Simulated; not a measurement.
Two isomers of CH8BNSi: A = `BN[SiH2]C`, B = `B[SiH2]CN`.

Calculated with an electronic-structure code (gas phase, PBE0-D4/def2-TZVP geometries, no zero-point term in ΔE). CBS: MP2 limit from def2 TZ/QZ plus the TZ coupled-cluster correction, frozen cores. This one scheme is used for every species. Functionals use def2-TZVPP. B3LYP here is the variant with VWN-RPA as its local correlation; programs differ in this. Each species was taken in one conformer, which may not be the lowest.

(1) Which is lower in electronic energy at CCSD(T)/CBS, and by how much? (Estimate.)

(2) Give E(B) − E(A) in kJ/mol with BLYP-D4, B3LYP-D4, HF/def2-TZVPP, LDA (SPW92), B2PLYP, r2SCAN-D4, MP2/def2-TZVPP. (An estimate is asked.)

(3) Does the order hold for the free energy at 298.15 K (harmonic terms from PBE0-D4)? (Best estimate.)

Largest T1 diagnostic: 0.012.

## Answers

(1) The calculation gave: A, by 312.5 kJ/mol.

(2) The calculation gave: BLYP-D4 308.5, B3LYP-D4 312.5, HF/def2-TZVPP 313.9, LDA (SPW92) 308.6, B2PLYP 317.5, r2SCAN-D4 313.2, MP2/def2-TZVPP 324.9. None reverses the order clearly.

(3) The program gave: Yes: G(B) − G(A) = +306.6 kJ/mol, for one conformer each. Modes under 60 cm⁻¹, often nearly free rotors, make the harmonic entropy too high.

Leaving LDA and LC-ωPBE aside and taking each functional with its dispersion term where it has one, the values, not all of them listed here, spread over 23.4 kJ/mol, from revPBE-D4 to BHLYP-D4. LDA lies +11.3 kJ/mol from PBE without D4. From PBE to PBE0 (25 % exact exchange), in def2-TZVPP and without D4, E(B) − E(A) moves by +4.8 kJ/mol.

Wall times of runs on species here (12 atoms): BLYP-D4/def2-TZVPP single point (2 runs), 3.2 to 3.6 s each on 2 threads; CCSD(T)/def2-TZVPP single point (2 runs), 3.9 s to 11 min each on 2 threads, plus one NVIDIA H100 GPU for one of the runs. The processor was Arm Neoverse V1 (where recorded). Some hosts and some GPUs were shared, so the times are rough. The program was a development build.
